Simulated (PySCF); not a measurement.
**MP2, SCS-MP2 and SOS-MP2 from spin components**

System: C4H5Cl (SMILES C=C/C=C/Cl), singlet, at a GFN2-xTB geometry. Level: MP2/cc-pVDZ run with PySCF. Sums are taken with unrounded values, so a last digit can differ.

PySCF was given this input:
```python
from pyscf import gto, scf, mp

mol = gto.M(
    atom='''
C    -2.801476   -0.633108    0.766943
C    -1.871615   -0.101536   -0.020548
C    -0.456595   -0.182294    0.256158
C     0.463048    0.355035   -0.541909
Cl    2.146064    0.263830   -0.220835
H    -2.541530   -1.161481    1.669212
H    -3.850311   -0.559354    0.538807
H    -2.153532    0.425229   -0.922368
H    -0.160339   -0.705839    1.154088
H     0.222455    0.887738   -1.449404
''',
    basis='cc-pvdz',
    charge=0,
    spin=0,
    verbose=4,
    max_memory=1800,
)

mf = scf.RHF(mol)
mf.kernel()

pt = mp.MP2(mf, frozen=9)
pt.kernel()
print('E(MP2) = %.10f' % pt.e_tot)
```

It gave an SCF energy of -613.855498 Eh, a same-spin correlation energy of -0.166499 Eh and an opposite-spin one of -0.497210 Eh.

Question: Work out the MP2, SCS-MP2 (6/5 and 1/3) and SOS-MP2 (1.3 and 0) correlation and total energies.

Answer: MP2: -0.497210 + (-0.166499) = -0.663709 Eh, total -614.519207 Eh, as the program printed. SCS-MP2: 1.2 × (-0.497210) + (-0.166499)/3 = -0.652152 Eh, total -614.507650 Eh. SOS-MP2: 1.3 × (-0.497210) = -0.646373 Eh, total -614.501871 Eh. Opposite spins carry 75 % of the MP2 correlation; same-spin pairs are already kept apart by exchange.
